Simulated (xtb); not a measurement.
The xtb input:
```
$ xtb mol.xyz --gfn 2 --json

# file mol.xyz
3

Se     0.00136488     0.00124916     0.68646471
Cl     1.04133364     1.25945705    -0.69083200
Cl    -1.04406340    -1.26195537    -0.68209743
```

Problem. What does this run give for the HOMO-LUMO gap, partial charges in atom order, total energy, dipole moment?

Solution. 
```json
{
 "HOMO-LUMO gap": "2.84 eV",
 "partial_charges_in_atom_order": "Se1 0.07, Cl2 -0.04, Cl3 -0.04",
 "total_energy": "-12.322149 Ha",
 "dipole_moment": "0.03 D"
}
```
